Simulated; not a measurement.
Reactions of CH₇BFNOSi, SMILES `C[SiH2]OB(N)F`.

Gas-phase electronic energies from the program, PBE0-D4/def2-TZVP geometries. CCSD(T)/CBS is the MP2 limit (def2-TZVPP, def2-QZVPP) plus CCSD(T) − MP2 in def2-TZVPP, frozen cores. This one scheme is used for every species, atoms too. Functionals use def2-TZVPP. No spin–orbit coupling; open shells (•) take unrestricted orbitals. Spin–orbit coupling would lower the free atoms: a little for B, C, F, O, Si. Each species was taken in one conformer, which may not be the lowest.

```tsv
reaction	PBE-D4 (kJ/mol)	B2PLYP (kJ/mol)	CCSD(T)/CBS(def2) (kJ/mol)
`C[SiH2]OB(N)F` → B• + C• + F• + 7 H• + N• + O• + Si•	5275	5167	5207
`C[SiH2]OB(N)F` + `C=C(O)F` → `C=C(F)O[SiH2]C` + `NB(O)F`	10	11	11
`C[SiH2]OB(N)F` + `[NH2][AlH2]` → `C[SiH2][NH][AlH2]` + `NB(O)F`	44	52	49
`C[SiH2]OB(N)F` → `CBO[SiH](N)F`	39	31	27
`C[SiH2]OB(N)F` → `NBOC[SiH2]F`	205	215	214
`C[SiH2]OB(N)F` → `BN[Si](C)(O)F`	37	36	27
`C[SiH2]OB(N)F` → `NB(O)F` + `C[SiH]`	327	338	341
`C[SiH2]OB(N)F` + H₂S → `NB(F)S` + `C[SiH2]O`	59	72	72
`C[SiH2]OB(N)F` → `COB(N)F` + `[SiH2]`	420	425	432
`C[SiH2]OB(N)F` + `BS` → `BS[SiH2]C` + `NB(O)F`	39	57	51
```

Largest T1 diagnostic: 0.015, for `BS`.

Wall-clock times of runs on species here: PBE0-D4/def2-TZVP vibrational analysis (9 runs), 0.9 s to 2.4 min each. They ran on 2 threads of various AMD EPYC, Arm Neoverse and Intel Xeon processors (where recorded). Some shared hosts; development build.
